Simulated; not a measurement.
Computed with an electronic-structure code on PBE0-D4/def2-TZVP structures; ΔE is electronic, products minus reactants. CCSD(T)/CBS adds triple-zeta CCSD(T) − MP2 to the extrapolated MP2 energy (def2 sets, frozen cores). Functionals use def2-TZVPP. Scalar relativity is left out up to krypton. Each species was taken in one conformer, which may not be the lowest. Close contacts that the SMILES don't draw, and that count in the energies: H···B 1.34 Å in `BB[SiH2]O`.

`F[CH2][Zn][F]` + `BB[SiH2]O` → `BB(CF)[SiH2]O` + `[F][ZnH]`  (formal exchange of groups at a C–Zn bond)

```tsv
level	ΔE (eV)
ωB97X-V	-0.44
B2PLYP	-0.37
PBE	-0.09
MP2/CBS(def2)	-0.06
```

**Question.** What does CCSD(T)/CBS give? (An estimate is asked.)

**Answer.** The calculation gave: -0.23 eV. The listed levels differ from it by -0.21, -0.14, 0.14, 0.17 eV.

Largest T1 diagnostic among the species: 0.018.

From PBE to PBE0 (25 % exact exchange), in def2-TZVPP and without D4, ΔE moves by −0.13 eV. The D4 term adds −0.03 eV with B3LYP and −0.02 eV with PBE0; it sums over pairs of atoms, weighted by their polarisabilities, and B3LYP, whose exchange is more repulsive, gets the larger term. In def2-TZVPP, CCSD(T) changes the Hartree–Fock value by +0.83 eV (the triples alone add +0.14 eV) and MP2 changes it by +1.00 eV.

B3LYP here is the variant with VWN-RPA as its local correlation; programs differ in this.

CCSD(T)/CBS has its own doubt, a few kJ/mol, so smaller differences from it don't rank the levels.

Wall times of runs on species here (3 to 13 atoms): PBE0-D4/def2-TZVPP single point (4 runs), 0.81 to 4.4 s each; CCSD(T)/def2-TZVPP single point (2 runs), 65 s to 17 min each. They ran on 2 to 4 threads of various AMD EPYC and Arm Neoverse processors. The hosts were shared, and the program was a development build.
